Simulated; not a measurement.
`[CH3][W](=[NH])(=[NH])[F]` at its PBE0-D4/def2-TZVP geometry, where that method's forces vanish. The species carries charge 0 and has multiplicity 1. W: def2 effective core potential.

```csv
atom,x (Å),y (Å),z (Å)
C1,-0.1167,0.8119,-1.2554
W2,-0.3057,-0.5782,0.3259
N3,1.2768,-1.3075,0.4044
N4,-0.6290,0.4349,1.7084
F5,-1.6711,-1.8265,-0.0020
H6,0.6742,1.5401,-1.0721
H7,0.1177,0.2727,-2.1786
H8,-1.0620,1.3510,-1.3720
H9,2.1605,-1.5399,0.8294
H10,-0.4447,0.8415,2.6120
```

Problem. For each bond, give half the difference of the two atoms' forces along it (eV/Å; positive pushes the atoms apart) under PBE-D4, r2SCAN-D4, B3LYP-D4, ωB97M-V in def2-TZVPP. (Estimate.)

Solution. The calculation gave: 
| bond | length (Å) | PBE-D4 | r2SCAN-D4 | B3LYP-D4 | ωB97M-V |
| --- | --- | --- | --- | --- | --- |
| C1–W2 | 2.114 | -0.20 | -0.08 | 0.13 | 0.14 |
| C1–H6 | 1.091 | 0.11 | -0.01 | -0.08 | -0.04 |
| C1–H7 | 1.094 | 0.11 | -0.02 | -0.08 | -0.08 |
| C1–H8 | 1.094 | 0.11 | -0.02 | -0.08 | -0.08 |
| W2–N3 | 1.744 | 0.45 | 0.32 | 0.30 | -0.17 |
| W2–N4 | 1.744 | 0.45 | 0.32 | 0.30 | -0.17 |
| W2–F5 | 1.879 | 0.04 | -0.08 | 0.08 | 0.11 |
| N3–H9 | 1.008 | -0.03 | -0.15 | -0.22 | 0.05 |
| N4–H10 | 1.008 | -0.03 | -0.15 | -0.22 | 0.05 |

B3LYP here is the variant with VWN-RPA as its local correlation; programs differ in this.

All numbers were calculated with an electronic-structure code.

Wall-clock times of runs on this molecule (10 atoms): PBE-D4/def2-TZVPP single point, 2.9 s; PBE0-D4/def2-TZVPP single point, 3.5 s; r2SCAN-D4/def2-TZVPP single point, 6.5 s; B97M-V/def2-TZVPP single point, 12 s; PBE0-D4/def2-TZVP relaxation, 29 s; PBE0-D4/def2-TZVP vibrational analysis, 2.7 min. They ran on 4 threads of Arm Neoverse V1. The hosts were shared, so the times are rough. The program was a development build.
